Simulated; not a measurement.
Reaction (formal exchange of groups at the Si–O bond): `O[Si]1(F)CS1` + CH₄ → `C[Si]1(F)CS1` + H₂O

Computed with an electronic-structure code on PBE0-D4/def2-TZVP structures; ΔE is electronic, products minus reactants. CCSD(T)/CBS is the MP2 limit (def2-TZVPP, def2-QZVPP) plus CCSD(T) − MP2 in def2-TZVPP, frozen cores. This one scheme is used for every species. Functionals use def2-TZVPP. B3LYP here is the variant with VWN-RPA as its local correlation; programs differ in this. Each species was taken in one conformer, which may not be the lowest.

```
             level  ΔE (kJ/mol)  difference from CCSD(T)/CBS
            PBE-D4         87.8                         -6.7
         r2SCAN-D4        100.0                          5.5
           PBE0-D4         90.0                         -4.5
          B3LYP-D4         99.3                          4.8
           ωB97X-V         96.3                          1.8
           ωB97M-V         96.2                          1.7
            B2PLYP        102.1                          7.6
               PBE         89.6                         -4.9
            r2SCAN        100.6                          6.1
              PBE0         91.7                         -2.8
             B3LYP        102.2                          7.7
     HF/def2-TZVPP        113.8                         19.3
    MP2/def2-TZVPP         97.2                          2.7
SCS-MP2/def2-TZVPP        101.0                          6.5
   CCSD/def2-TZVPP         99.1                          4.6
CCSD(T)/def2-TZVPP         97.5                          3.0
     HF/def2-QZVPP        114.1                         19.6
    MP2/def2-QZVPP         95.6                          1.1
SCS-MP2/def2-QZVPP         99.5                          5.0
      HF/CBS(def2)        114.1                         19.6
     MP2/CBS(def2)         94.3                         -0.2
    CCSD/CBS(def2)         96.2                          1.7
       CCSD(T)/CBS         94.5                            0
```

Largest T1 diagnostic among the species: 0.012.

In def2-TZVPP, CCSD(T) changes the Hartree–Fock value by −16.4 kJ/mol (the triples alone add −1.7 kJ/mol) and MP2 changes it by −16.6 kJ/mol.

CCSD(T)/CBS has its own doubt, a few kJ/mol and more with outer-core shells, so smaller differences from it don't rank the levels.

Wall times of runs on species here (3 to 10 atoms): B97M-V/def2-TZVPP single point (3 runs), 0.55 to 13 s each on 2 threads; PBE0-D4/def2-TZVPP single point (4 runs), 0.2 to 3.9 s each on 2 to 4 threads; B3LYP-D4/def2-TZVPP single point (4 runs), 0.25 to 6 s each on 2 to 4 threads; wB97X-V/def2-TZVPP single point (4 runs), 0.5 to 11 s each on 2 to 4 threads; PBE0-D4/def2-TZVP relaxation (4 runs), 0.8 to 43 s each on 2 to 4 threads; CCSD(T)/def2-TZVPP single point (4 runs), 0.3 s to 2.3 min each on 2 to 4 threads. They ran on Arm Neoverse V1 or Arm Neoverse V2 (where recorded). Some hosts were shared, so the times are rough. The program was a development build.
